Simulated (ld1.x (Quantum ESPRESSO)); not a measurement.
Pseudopotential generation for Np (Z = 93): ultrasoft, LDA (PZ), non-relativistic.

neptunium, ultrasoft, made with ld1.x (Quantum ESPRESSO) 7.5 (LDA (PZ), non-relativistic). Core [Xe] 4f14 5d10, reference 5f4 6s2 6p6 6d1 7s2 7p0. Waves: 6s (bound): rcut 2.20, rcutus 2.90 bohr; 7s (bound): rcut 2.20, rcutus 2.90 bohr; 6p (bound): rcut 2.40, rcutus 2.50 bohr; 7p (bound, empty): rcut 2.40, rcutus 2.50 bohr; 6d (bound): rcut 2.15, rcutus 2.50 bohr; 6d channel at 1.7 Ry: rcut 2.15, rcutus 2.50 bohr; 5f (bound): rcut 1.20, rcutus 1.25 bohr; 5f channel at 1.9 Ry: rcut 1.20, rcutus 1.25 bohr. Local part: all-electron potential smoothed inside 1.75 bohr (lloc = -1). Core correction: Bessel-smoothed model core inside 1.30 bohr. Augmentation charge: PSQ, inside the norm-conserving radii.

All-electron outer shells of the reference configuration (LDA (PZ), non-relativistic, ld1.x):

| shell | level (eV) | outermost node (bohr) | outermost maximum (bohr) |
| --- | --- | --- | --- |
| 5p | -199.19 | 0.42 | 0.73 |
| 5d | -110.67 | 0.42 | 0.78 |
| 6s | -37.05 | 0.87 | 1.52 |
| 6p | -22.94 | 0.91 | 1.66 |
| 5f | -11.27 | 0.42 | 0.97 |
| 6d | -3.90 | 1.04 | 2.24 |
| 7s | -3.60 | 1.98 | 3.97 |
| 7p | -1.49 | 2.27 | 5.04 |

Question: Does the generator finish with these settings?

Answer: Yes, a potential is produced and its reference levels are reproduced.

Question: Estimate the cutoffs (Ry, on a coarse ladder) from which the occupation-weighted sum of valence levels, in a spherical-Bessel basis at the reference potential, stays within 10 and 1 mRy of its value at 400 Ry.

Answer: 90 Ry and 160 Ry.

Question: Does the potential have ghost states?

Answer: Ghost state, extra bound levels that the all-electron valence spectrum of the same l lacks: s at -60.7 eV. A true bound ghost makes a file unfit for plane-wave use.

Question: Is the overlap operator S = 1 + Σ q|β⟩⟨β| positive definite (Bessel basis up to 400 Ry)?

Answer: Yes: its lowest eigenvalue is 0.04 (s channel).

Question: Which valence shell sets the plane-wave cutoff?

Answer: 5f: its level needs 120 Ry to come within 1 mRy, against 15 Ry for 6d.

Its largest configuration-test error is -290 meV (5f5 6s2 6p6 6d1 7s0 7p0). Test run stopped at test 8 of 9 (negative rho).

The run behind this needed 2.5 s of wall time on one thread (processor not recorded).
